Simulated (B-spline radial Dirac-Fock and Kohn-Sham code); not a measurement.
## Photoelectron lines of Yb³⁺ at 104 eV

System: the Yb³⁺ ion, [Xe] 4f13.

The run's input, task.json:

```json
{"items": [{
  "Z": 70,
  "q": 3,
  "cfg": [[1, 0, 2], [2, 0, 2], [2, 1, 6], [3, 0, 2], [3, 1, 6], [3, 2, 10], [4, 0, 2], [4, 1, 6], [4, 2, 10], [4, 3, 13], [5, 0, 2], [5, 1, 6]],
  "A": 174,
  "rrms": 5.3108,
  "do": ["binding", "quiet", "photo", "scan"],
  "hv": [21.22, 80, 104.0, 150, 1040.0, 1253.6, 2510.0, 3380.0, 4500.0, 5414.7, 9251.7, 13800.0, 15000, 17479.3, 19000.0, 65500.0]
}]}
```

Command: `python xray_run.py task.json out`

The computed values come from a radial finite-basis atomic code: independent-particle photoionisation in a Dirac-Hartree-Slater potential with a Latter tail, all multipoles, thresholds from Dirac-Fock ΔSCF. The asymmetry parameter β is from the dipole term alone. Kinetic energies are from the vacuum level. Open shells are spread statistically over j, without multiplet splitting.

| subshell | electrons | binding (eV) | kinetic (eV) | σ (kb) | β |
| --- | --- | --- | --- | --- | --- |
| 4f5/2 | 5.57 | 42.64 | 61.36 | 2900 | 0.40 |
| 4f7/2 | 7.43 | 41.07 | 62.93 | 4030 | 0.38 |
| 5s | 2 | 96.03 | 7.97 | 80.8 | 1.26 |
| 5p1/2 | 2 | 67.62 | 36.38 | 196 | 1.07 |
| 5p3/2 | 4 | 60.91 | 43.09 | 298 | 0.11 |

Branching ratios of the spin-orbit partners (statistical value in brackets): 4f 1.39 (1.33), 5p 1.52 (2.00).

At such low photon energies correlation between channels can change these cross sections by tens of per cent.
